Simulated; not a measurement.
The gradient vanishes at this geometry of [WF6]+.

```xyz
7

W     -0.0535    -0.0307     0.0316
F      0.8144    -1.0624    -1.5099
F     -1.0137     0.7506     1.4944
F     -0.8576     0.9035    -1.2777
F     -0.7315    -1.7525    -0.4653
F      0.4901     1.8115     0.7408
F      1.3521    -0.6200     0.9860
```
Charge +1, spin multiplicity 4.

**Question.** Minimum or saddle, according to r2SCAN/def2-TZVP with def2 ECPs, unrestricted as run?

**Answer.** Minimum. Vibrational wavenumbers (cm⁻¹): 100, 137, 163, 174, 183, 211 (the lowest ones). At this level the state lies 96.7 kcal/mol above the end found at multiplicity 2. At this point <S²> = 3.76. Spin–orbit coupling is left out, which matters for heavy atoms.
